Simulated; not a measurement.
All-electron atom: Ta II in [Xe] 4f14 5d3 6s1.

All-electron calculation, scalar-relativistic Kohn-Sham, LDA (Slater exchange, Perdew-Wang correlation), spin-unpolarised, spherical densities, point nucleus. Program: a radial shooting solver on a logarithmic mesh with Libxc functionals.

Energy parts (hartree):
part                       energy
total                 -15595.0249
kinetic                17133.2436
electron-nucleus      -38507.2190
Hartree                 6084.6472
exchange-correlation    -305.6967

Orbitals (lengths in bohr, moments of r in powers of bohr; r(max) is where P^2 peaks; r(90%) holds 90 % of the orbital's charge):
orbital,occ.,eigenvalue (hartree),<r>,r(90%),r(max)
1s,2,-2474.040,0.01867,0.0340,0.01168
2s,2,-425.3303,0.07899,0.122,0.06690
2p,6,-372.9009,0.07059,0.115,0.05478
3s,2,-97.62314,0.2050,0.301,0.1888
3p,6,-82.03199,0.2050,0.307,0.1866
3d,10,-63.81006,0.1857,0.288,0.1519
4s,2,-20.09244,0.4590,0.659,0.4289
4p,6,-14.97573,0.4880,0.710,0.4497
4d,10,-8.42663,0.5233,0.786,0.4614
5s,2,-2.95784,1.100,1.58,0.9874
5p,6,-1.72213,1.294,1.90,1.124
4f,14,-1.18429,0.6394,1.07,0.4404
6s,1,-0.43753,3.048,4.44,2.654
5d,3,-0.39533,2.100,3.34,1.575

The highest occupied level is 5d at -10.758 eV. For comparison, the ionisation energy in NIST's Atomic Spectra Database is 16.2 eV (semi-empirical). In exact Kohn-Sham theory the highest level is minus the ionisation energy, but local and semilocal functionals leave it too shallow, through self-interaction and a potential that decays too fast; potentials with the right tail come closer. The density falls to 0.001 e/bohr^3 at r = 4.37 bohr.

Beside tabulated values, note that spin-unpolarised runs miss the spin-polarisation part of the exchange energy of open shells.

Timing: the run behind this took 0.23 s of wall time on one thread (processor not recorded).
